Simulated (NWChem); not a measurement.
System: C₂H₆Al₂F₄O₂; SMILES of its parts C[O][Al]([F])[F].C[O][Al]([F])[F]

Input file for NWChem:

```
start job
memory heap 200 mb stack 900 mb global 1100 mb
geometry units angstroms
  Al     1.317968    -0.178653    -0.041625
  Al    -1.317978     0.178708     0.041075
  O      0.164976     1.209216     0.027386
  C      0.358789     2.615172     0.167413
  H      1.301933     2.795167     0.687632
  H      0.401913     3.081922    -0.818098
  H     -0.466645     3.034937     0.743119
  F      2.159399    -0.269473     1.362969
  F      2.065138    -0.303256    -1.495509
  O     -0.164621    -1.209265    -0.027398
  C     -0.360767    -2.614904    -0.167351
  H     -1.301933    -2.795167    -0.687632
  H      0.466645    -3.034937    -0.743119
  H     -0.382769    -3.084517     0.817498
  F     -2.065138     0.303256     1.495509
  F     -2.159399     0.269473    -1.362969
end
basis spherical
  * library def2-svp
end
dft
  xc pbe0
  iterations 150
  semidirect filesize 400000000
end
driver
  maxiter 120
end
task dft optimize
```

NWChem printed, in part:

```
             Northwest Computational Chemistry Package (NWChem) 7.3.0
             --------------------------------------------------------

 C2  symmetry detected

                             Geometry "geometry" -> ""
                             -------------------------

 Output coordinates in angstroms (scale by  1.889725989 to convert to a.u.)

  No.       Tag          Charge          X              Y              Z
 ---- ---------------- ---------- -------------- -------------- --------------
    1 Al                  13.0000     0.00000000     0.00000000    -1.33056605
    2 Al                  13.0000     0.00000000     0.00000000     1.33077900
    3 O                    8.0000    -0.16096412     1.21006694    -0.00007291
    4 C                    6.0000    -0.24125677     2.63394682     0.00110489
    5 H                    1.0000     0.25344947     3.01984770    -0.89270332
    6 H                    1.0000    -1.28729997     2.94479648    -0.00955782
    7 H                    1.0000     0.25344947     3.01984770     0.89291607
    8 F                    9.0000     1.40929922     0.24311815    -2.13251515
    9 F                    9.0000    -1.40929922    -0.24311815    -2.13251515
   10 O                    8.0000     0.16096412    -1.21006694    -0.00007291
   11 C                    6.0000     0.24125677    -2.63394682     0.00110489
   12 H                    1.0000    -0.25344947    -3.01984770     0.89291607
   13 H                    1.0000    -0.25344947    -3.01984770    -0.89270332
   14 H                    1.0000     1.28729997    -2.94479648    -0.00955782
   15 F                    9.0000     1.40929922     0.24311815     2.13272790
   16 F                    9.0000    -1.40929922    -0.24311815     2.13272790

 Effective nuclear repulsion energy (a.u.)     824.9691959615

      Symmetry information
      --------------------

 Group name             C2
 Group number              4
 Group order               2
 No. of unique centers     9

                                Z-matrix (autoz)
                                --------

 Units are Angstrom for bonds and degrees for angles

[...]

      ----------------------
      Optimization converged
      ----------------------

  Step       Energy      Delta E   Gmax     Grms     Xrms     Xmax
  ---- ---------------- -------- -------- -------- -------- --------
@    5   -1113.49038638 -1.7D-06  0.00016  0.00003  0.00058  0.00157
                                     ok       ok       ok       ok

                                Z-matrix (autoz)
                                --------

 Units are Angstrom for bonds and degrees for angles

[...]
```

Level: PBE0/def2-SVP. Not confirmed as a minimum by frequencies.
